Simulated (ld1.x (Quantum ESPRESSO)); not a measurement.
Pseudopotential generation for Tl (Z = 81): ultrasoft, PBE, scalar-relativistic.

ld1.x (Quantum ESPRESSO) 7.5 input, shortened:

```
&input
   title='Tl', zed=81., rel=1, dft='PBE', iswitch=3,
   config='[Xe] 4f14 5d10 6s1 6p2 6d-2'
 /
 &inputp
   pseudotype=3, tm=.true., lloc=-2, rcloc=1.20,
   nlcc=.true.
 /
6
6S  1  0   1.00   0.00  1.50  2.05  0.0
6S  1  0   0.00   0.25  1.50  2.05  0.0
6P  2  1   2.00   0.00  1.30  1.35  0.0
6P  2  1   0.00   1.35  1.30  1.35  0.0
6D  3  2  -2.00   0.15  1.40  1.70  0.0
6D  3  2  -2.00   1.45  1.40  1.70  0.0
 &test
   configts(1)='6s1 6p2'
 /
```

All-electron outer shells of the reference configuration (PBE, scalar-relativistic, ld1.x):

```csv
shell,level (eV),outermost node (bohr),outermost maximum (bohr)
5p,-78.05,0.50,0.91
5d,-17.32,0.53,1.11
6s,-10.79,1.04,2.05
6p,-3.17,1.22,2.84
```

(1) Is a potential produced?

## Answers

(1) No. ld1.x (Quantum ESPRESSO) 7.5 stopped with "run_pseudo: Errors in PS-KS equation": the pseudo-atom solver did not find the valence states with the expected number of nodes, which is the usual sign of a ghost state. Before that it printed "Warning: n=2, l=1 expected 0 nodes, found 1".

Timing: the run behind this lasted 0.8 s of wall time on one thread (processor not recorded).
